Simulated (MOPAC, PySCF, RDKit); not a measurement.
Torsional profile of C5H7BO3S, SMILES COc1ccc(s1)B(O)O. Scanned: dihedral C1–O2–C3–S10; all other coordinates were relaxed at GFN2-xTB. Points at φ and −φ are mirror images. Heavy atoms are numbered in the order of the SMILES COc1ccc(B(O)O)s1, hydrogens after them in the order of the atoms that carry them; the mirror image has the same energies with the sign of each dihedral reversed.

- AM1, restricted, heats of formation // GFN2-xTB (MOPAC)
- RKS-M06-2X/6-31G* = PySCF with restricted M06-2X/6-31G*, spherical d, density fitting // GFN2-xTB
- UFF // GFN2-xTB (RDKit)

Energies in kJ/mol, each method relative to its own lowest point.

```
φ / °   AM1  RKS-M06-2X/6-31G*   UFF
-----  ----  -----------------  ----
-150    2.9                4.4  14.5
-120    6.7               10.3  25.3
-90    10.0               10.3  31.9
-60    12.4                9.1  21.1
-30    13.8                5.5   5.7
0      14.1                3.8   0.0
30     13.8                5.5   5.7
60     12.4                9.1  21.1
90     10.0               10.3  31.9
120     6.7               10.3  25.3
150     2.9                4.4  14.5
180     0.0                0.0   9.2
```
